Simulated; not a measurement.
Values are calculated unless marked as measured or tabulated.
Species: O2+. Configuration: [He] 2s2 2p2 (the NIST ground configuration).

Code: a radial shooting solver on a logarithmic mesh with Libxc functionals. Model: Dirac Kohn-Sham, PBE, spin-unpolarised, spherical densities, point nucleus; open shells are shared between the two j in proportion to 2j + 1; speed of light set to 102.777 atomic units (0.75 times the physical value, a model run).

Energy parts (hartree):
part                      energy
total                  -73.20839
kinetic                 73.25979
electron-nucleus      -165.94848
Hartree                 26.77086
exchange-correlation    -7.29056

Orbitals (lengths in bohr, moments of r in powers of bohr; <r^-3> diverges for s and p1/2):
orbital      occ.  eigenvalue (hartree)  <r^-3>     <r^4>  small-component weight
1s1/2           2             -20.50844       -  0.007524                1.38e-03
2s1/2           2              -2.14585       -     2.867                1.86e-04
2p1/2    0.666667              -1.59119       -     3.342                1.64e-04
2p3/2     1.33333              -1.58775   7.200     3.365                1.63e-04

The highest occupied level is 2p3/2 at -43.205 eV. The density falls to 0.001 e/bohr^3 at r = 2.58 bohr.

The calculation behind this needed 0.06 s of wall time on one thread (processor not recorded).
